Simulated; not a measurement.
Neutral nitrogen, 7 electrons, occupied as [He] 2s2 2p3.

Method: non-relativistic Kohn-Sham, LDA (Slater exchange, Perdew-Wang correlation), spin-polarised, spherical densities, point nucleus; open shells are filled with parallel spins first; computed with a radial shooting solver on a logarithmic mesh with Libxc functionals.

Energy parts (eV):
total: -1473.072
kinetic: 1465.608
electron-nucleus: -3475.326
Hartree: 707.606
exchange-correlation: -170.960

Orbitals (lengths in bohr, moments of r in powers of bohr; <r^-3> diverges for s and p1/2):
orbital,occ.,eigenvalue (eV),<r^2>,<1/r>,<r^-3>
1s up,1,-380.8346,0.07276,6.582,-
1s down,1,-379.0624,0.07205,6.603,-
2s up,1,-19.6036,2.093,1.111,-
2s down,1,-15.2784,2.346,1.057,-
2p up,3,-8.3951,2.677,0.9638,3.289
2p down,0,-4.3772,3.850,0.8602,2.658

The highest occupied level is 2p up at -8.395 eV. For comparison, the ionisation energy in NIST's Atomic Spectra Database is 14.534 eV (measured). In exact Kohn-Sham theory the highest level is minus the ionisation energy, but local and semilocal functionals leave it too shallow, through self-interaction and a potential that decays too fast; potentials with the right tail come closer. The density falls to 0.001 e/bohr^3 at r = 3.42 bohr. Spin moment in Bohr magnetons: 3. The electron density at the nucleus is 203.7 e/bohr^3. Summed over all electrons, <r^2> = 12.62 bohr^2, which gives a Langevin (diamagnetic) susceptibility term of -9.99 x 10^-6 cm^3/mol. The spin density at the nucleus is -0.0142 e/bohr^3 (1s -0.5670, 2s 0.5528), a Fermi contact field of -0.747 T.

Timing: the calculation behind this took 0.09 s on one thread (processor not recorded).
